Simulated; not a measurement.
Relaxations of different proposals for one formula. CH4N, drawn as [CH2]N. Multiplicity 2 throughout.

Start A:

```xyz
6

C     -0.6617     0.0535    -0.1222
N      0.6887    -0.0457     0.2068
H     -1.2542    -0.8315     0.0311
H     -1.1225     1.0090     0.0401
H      1.2432     0.7429    -0.0997
H      1.1067    -0.9281    -0.0562
```
Charge 0, spin multiplicity 2.

Level of theory: PBE/def2-TZVP, unrestricted.

```csv
,start,first stationary point,final structure,point group; torsions H3-C1-N2-H5 (°),ΔE (kcal/mol)
A,reference geometry (rough xTB geometry),minimum,same bonds,Cs; 172,0.0
B,torsions set: H3-C1-N2-H5 = 180 deg,minimum,same bonds,Cs; 172,0.0
C,torsions set: H3-C1-N2-H5 = 90 deg,minimum,same bonds,Cs; 172,0.0
D,torsions set: H3-C1-N2-H5 = -60 deg,minimum,same bonds,Cs; -40,0.0
E,torsions set: H3-C1-N2-H5 = 120 deg,minimum,same bonds,Cs; 172,0.0
F,flat 2D drawing taken as the geometry,"saddle of order 2 (C2v; mode on H; against the end: another conformation, H–C–N–H torsions 0/180° against 40/172°)",same bonds,Cs; 172,0.0
G,torsions set: H3-C1-N2-H5 = 0 deg,minimum,same bonds,Cs; -40,0.0
H,torsions set: H3-C1-N2-H5 = 60 deg,minimum,same bonds,Cs; -40,0.0
```

A symmetric start tends to keep its symmetry and may stop on a saddle point; such points were followed down their imaginary modes. ΔE is the electronic energy of the final structure above the lowest one found. Bonds are judged by distance (1.2 times the sum of covalent radii, 1.32 for bridging hydrogen, 1.5 where pieces are held stiffly; atoms across a flat four-ring of two O, N, S or halogen bridges, and doubly bridged s-block atoms, are not joined). An optimiser finds the nearest stationary point, so a lower structure may exist.
